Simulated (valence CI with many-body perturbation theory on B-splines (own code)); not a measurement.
## From CI to CI+MBPT in Cn XXXII

Calculated by configuration interaction combined with many-body perturbation theory (CI+MBPT): three valence electrons over a frozen Dirac-Fock core [Xe] 4f14 5d10, a basis of 8 s, 8 p, 9 d, 9 f, 6 g, 3 h, 2 i functions for each j, with the one-electron correlation potential Σ1 (screened to all orders), the two-electron term Σ2, the three-electron term Σ3, Breit, model QED; selected single and double excitations, second order for the rest (own B-spline code, finite nucleus).

The last digits are not significant, and no measured levels were compared; by estimate large intervals hold to a few tenths of a per cent, small ones and those within an open d or f shell to about a per cent. Core correlation moves these levels by up to 11000 cm⁻¹, and in measured spectra 5 to 20 % of such shifts remained as error; rates that hang on mixing are uncertain with them. The start configuration was taken from a lighter ion of the sequence.

Each rung adds one term. CI alone is the Dirac-Coulomb CI over the frozen core; QED comes last and gives the full result, which names the levels. Energies are above (5f5/2^3) J=9/2 on the same rung, in cm⁻¹.

Levels are named by their leading jj configuration (3d3/2^4 stands for four electrons in 3d with j = 3/2), which in mixed levels can hold well under half, so a name can repeat and another be missing. Letters in brackets count levels of one name in rising energy.

```tsv
Level	CI alone	Σ1	Σ2	Σ3	Breit	QED	Full
(5f5/2^3) J=3/2	27114	+56	-1214	+241	+357	+5.1	26560
(5f5/2^3) J=5/2	45184	+119	-1644	+124	+331	+37	44151
(5f5/2^2 5f7/2) J=11/2 [a]	62229	+1301	+803	+64	-1752	+264	62909
(5f5/2^2 5f7/2) J=9/2 [a]	77392	+1293	+592	-129	-1600	+258	77806
(5f5/2^2 5f7/2) J=5/2 [a]	86914	+1341	-316	+60	-1369	+266	86895
(5f5/2^2 5f7/2) J=3/2 [a]	86597	+1352	+46	+486	-1295	+268	87453
(5f5/2^2 5f7/2) J=13/2	88425	+1428	-531	+21	-2153	+283	87473
(5f5/2^2 5f7/2) J=7/2 [a]	89215	+1346	+176	-133	-1538	+266	89331
(5f5/2^2 5f7/2) J=7/2 [b]	101072	+1411	-1013	+100	-1417	+282	100435
(5f5/2^2 5f7/2) J=15/2	104038	+1435	-2222	+45	-2356	+279	101219
(5f5/2^2 5f7/2) J=5/2 [b]	109892	+1348	-1778	+253	-1200	+263	108779
(5f5/2^2 5f7/2) J=1/2	109814	+1389	-1587	+554	-1315	+266	109121
(5f5/2^2 5f7/2) J=3/2 [b]	110280	+1370	-1672	+349	-1275	+265	109318
(5f5/2^2 5f7/2) J=11/2 [b]	113502	+1412	-2411	+324	-1852	+274	111250
(5f5/2^2 5f7/2) J=9/2 [b]	122265	+1579	-2476	+81	-1860	+301	119890
(5f5/2^2 6s) J=7/2	104392	-2801	+8593	+290	+6228	+6808	123509
(5f5/2^2 6s) J=9/2	113020	-2779	+9812	+224	+6099	+6792	133167
(5f5/2 5f7/2^2) J=13/2 [a]	138017	+2525	+801	+4.7	-3421	+513	138439
(5f5/2^2 6s) J=3/2	121675	-2727	+8098	+273	+6392	+6816	140527
(5f5/2^2 6s) J=5/2	128258	-2727	+8767	+249	+6339	+6801	147686
(5f5/2 5f7/2^2) J=9/2 [a]	151302	+2609	+1011	-186	-3233	+525	152027
(5f5/2 5f7/2^2) J=7/2 [a]	153682	+2484	+103	+47	-2623	+483	154176
(5f5/2 5f7/2^2) J=15/2	157368	+2660	-667	+100	-3852	+535	156145
(5f5/2 5f7/2^2) J=11/2 [a]	157005	+2607	+732	-241	-3380	+524	157247
(5f5/2 5f7/2^2) J=3/2 [a]	158133	+2642	+1010	+465	-2927	+527	159852
(5f5/2 5f7/2^2) J=7/2 [b]	162141	+1993	-2122	-66	-2243	+427	160129
(5f5/2 5f7/2^2) J=5/2 [a]	167518	+2681	+901	+211	-3067	+533	168778
(5f5/2 5f7/2^2) J=9/2 [b]	171064	+2589	-1345	+156	-3052	+516	169928
(5f5/2 5f7/2^2) J=1/2	174187	+2685	+193	+711	-2950	+533	175360
(5f5/2 5f7/2^2) J=11/2 [b]	177628	+2736	-1021	+116	-3544	+542	176457
(5f5/2 5f7/2^2) J=13/2 [b]	181644	+2671	-1775	+471	-3668	+531	179874
```

The middle columns are the shifts that each term adds.

Question: How does the ionisation energy move along the ladder, and which term matters most?

Answer: CI alone 870.08, + Σ1 873.18, + Σ2 875.76, + Σ3 875.74, + Breit 875.56, + QED 875.67 eV. The largest step is Σ1, 3.10 eV.

The calculation behind this took 2.4 min on one thread of Arm Neoverse V2. The host was shared with other jobs, which can slow a run.
